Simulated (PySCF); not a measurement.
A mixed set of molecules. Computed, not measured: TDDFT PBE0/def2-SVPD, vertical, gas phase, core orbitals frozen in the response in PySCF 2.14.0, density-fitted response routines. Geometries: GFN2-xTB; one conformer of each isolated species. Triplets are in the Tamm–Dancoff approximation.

Problem. Rank by computed lowest singlet excitation energy, lowest first.
A. `FC(/C(=C/C)Cl)=O`
B. `C=CO/C([SiH3])=C/C`
C. `C=CN(C)C[SiH3]`
D. `Cl[Si@H](CC=C)/N=C/C#N`
E. `C=CCC(=C)O[SiH3]`
F. `[H]/N=C\C(C)(C)[SiH3]`
G. `C[C@@H](F)C[S@](C)=O`
H. `C=N[Si@H](C)CC`

Solution. D (3.50 eV), H (4.00 eV), C (4.92 eV), F (5.08 eV), A (5.22 eV), B (5.41 eV), E (5.58 eV), G (5.95 eV).

```
                 SMILES  S1 (eV)  α (au)  HOMO (eV)  f (S1)  T1 (eV)  first f ≥ 0.01 (nm)    S1 mainly
C=CC[Si@@H](Cl)/N=C/C#N     3.50   114.0      -7.62   0.000     2.88                  311  H-1→L (96%)
         C=N[Si@H](C)CC     4.00    84.4      -6.84   0.000     3.35                  197    H→L (99%)
         C=CN(C)C[SiH3]     4.92    88.7      -5.56   0.044     3.90                  252    H→L (93%)
  [H]/N=C\C(C)(C)[SiH3]     5.08    83.5      -7.24   0.003     4.28                  181    H→L (93%)
       C/C=C(\Cl)C(=O)F     5.22    67.7      -8.10   0.000     3.40                  231  H-1→L (83%)
     C=CO/C([SiH3])=C/C     5.41    96.9      -6.42   0.231     3.77                  229    H→L (96%)
       C=CCC(=C)O[SiH3]     5.58    90.5      -6.72   0.050     4.16                  222    H→L (92%)
   C[C@@H](F)C[S@](C)=O     5.95    75.8      -6.88   0.007     5.18                  205  H→L+1 (56%)
```

H and L stand for HOMO and LUMO.

Timing: 8 timed runs behind this (TDDFT PBE0/def2-SVPD; inputs of 11 to 17 atoms) took 28 to 96 s of wall time each (median 56 s), on one thread of various Arm Neoverse processors (where recorded). Some hosts were shared with other jobs.
